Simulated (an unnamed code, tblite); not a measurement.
Cost and result up the ladder for [Mn(C5H4Me)2]+ (C₁₂H₁₄Mn⁺) (27 atoms). Charge 1, multiplicity 3. Geometry: PBE-D4/def2-SVP.

Cartesian coordinates in Å:
```
Mn -0.003 -0.001 -0.002
C -0.866 -1.529 1.340
C -0.735 -3.015 1.263
C 0.006 -0.630 2.043
C -0.490 0.714 1.895
C -1.669 0.653 1.066
C -1.882 -0.727 0.715
H -1.165 -3.425 0.330
H -1.299 -3.466 2.109
H 0.316 -3.347 1.359
H 0.909 -0.923 2.596
H -0.055 1.617 2.343
H -2.298 1.501 0.766
H -2.684 -1.110 0.070
C 0.868 1.530 -1.338
C 0.744 3.015 -1.255
C 1.881 0.720 -0.718
C 1.662 -0.658 -1.075
C 0.482 -0.710 -1.902
C -0.009 0.637 -2.044
H -0.304 3.354 -1.364
H 1.324 3.468 -2.089
H 1.162 3.418 -0.312
H 2.685 1.096 -0.071
H 2.287 -1.510 -0.778
H 0.042 -1.609 -2.353
H -0.911 0.937 -2.595
```

The unnamed code on 2 threads of AMD EPYC 7R13 on a shared host and a share (18 GiB) of an NVIDIA H100 80GB HBM3; xTB runs through tblite. Times are rough, summed over both states, and most runs start from the orbitals of an earlier one. No level here is sound enough to serve as a yardstick. The other state is a quartet.

The xTB rows come from tblite. Single mean-field runs in def2-TZVP are fitted with def2-universal-jkfit.

Raw xTB energies of ions are shifted by several eV, and xTB has no spin-polarisation term.

```
                            level  functions  wall time  vertical IE (eV)                                     remarks
                         GFN2-xTB         71          –             16.87                                           –
                         GFN1-xTB         85          –             18.11                                           –
                 PBE-D4/def2-TZVP        501       17 s             11.64                                           –
r2SCAN-D4/def2-TZVP (with forces)        501       20 s             11.41  spin-contaminated (⟨S²⟩ 3.92) (+2 quartet)
                PBE0-D4/def2-TZVP        501       22 s             11.35  spin-contaminated (⟨S²⟩ 3.99) (+2 quartet)
```
